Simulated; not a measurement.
System: CCl$_{2}$, charge 0, singlet. The singlet is the ground state of this carbene. CCl2 (SMILES [C](Cl)Cl).
B3LYP-D3(BJ)/def2-TZVP minimum from the program:
```xyz
3

Cl    -1.4025    -0.2001     0.0210
C     -0.0305     0.8441     0.0088
Cl     1.4133    -0.0978    -0.0241
```

Total energies in cc-pV(T+d)Z, 18 correlated electrons, 11 frozen orbitals. Radicals and triplets start from unrestricted determinants; spin-orbit coupling is neglected. Cores are frozen in correlated methods. No relativity. The restricted determinant of CCl2 (Cl[C]Cl, singlet) is unstable towards broken spin symmetry in at least one set run.

| method | program | energy (Eh) | minus CCSDT(Q) (mEh) |
|---|---|---|---|
| HF | unnamed code | -956.80871 | 586.96 |
| MP2 | unnamed code | -957.32524 | 70.44 |
| CCSD | unnamed code | -957.36317 | 32.50 |
| CCSD(T) | unnamed code | -957.39240 | 3.27 |
| CCSDT(Q) | unnamed code | -957.39568 | 0.00 |

Rough core times of the program's runs on a shared machine: CCSD(T) under 20 s, CCSDT(Q) 10 min.
